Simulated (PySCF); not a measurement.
Finite-field polarisability of N²⁺ (nitrogen, charge +2)

[He] 2s2 2p1, 2P determinant. Computed with PySCF 2.14 in dyall-av2z, with the non-relativistic Hamiltonian (point nucleus). Frozen: 1s2. Energy changes in a uniform field (μhartree):

```
axis  F (au)        HF       MP2      CCSD   CCSD(T)
   x  0.0084   -99.367   -90.775   -87.255   -87.263
   x  0.0168  -397.439  -363.162  -349.044  -349.074
   y   0.009  -100.807   -94.760   -90.470   -90.458
   y   0.018  -403.192  -379.030  -361.881  -361.832
```

By symmetry the remaining axis equals x.

(1) Derive α along x at CCSD(T) from the two fields.

(2) And the mean polarisability at each level?

A double-zeta set is small for polarisabilities.

Answers

(1) With ΔE = −αF²/2 − γF⁴/24, α = −(16 ΔE(F) − ΔE(2F))/(6F²) = 2.473 bohr³.

(2) The components xx, yy, zz at CCSD(T) are 2.473, 2.234, 2.473, the third axis being equal by symmetry to one of the two computed. Means: HF 2.707, MP2 2.495, CCSD 2.393, CCSD(T) 2.393 bohr³.
